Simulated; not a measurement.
```yaml
crystal:
  periodic: [false, false, false]
  atoms:
    - {symbol: N, position_ang: [-0.973317, 1.634847, -0.392120]}
    - {symbol: Al, position_ang: [-0.098818, 0.149833, -0.082508]}
    - {symbol: C, position_ang: [0.895869, -1.311767, 0.540660]}
    - {symbol: O, position_ang: [0.318450, -1.319071, -0.837282]}
    - {symbol: H, position_ang: [-1.445650, 1.851730, -1.254725]}
    - {symbol: H, position_ang: [-1.073451, 2.389053, 0.266260]}
    - {symbol: H, position_ang: [0.483122, -2.102197, 1.168738]}
    - {symbol: H, position_ang: [1.985896, -1.349529, 0.535178]}
basis:
  gaussian: {orbitals: cc-pVDZ}
hamiltonian: {xc: {name: HF}}
correlation: {method: mp2, frozen_orbitals: {N: 9}}
```

```sh
$ dft run in.yaml --threads 2 --pin off --events-out ev --progress --plain --max-ram 4352MiB
```

Shortened log:

```
Functional definition: HF
Error: "frozen_orbitals" has no count for Al
```

Task: What is wrong with this run?

Result: Frozen orbitals are typed for one element alone, and the program wants a count for each. The program refused the input.
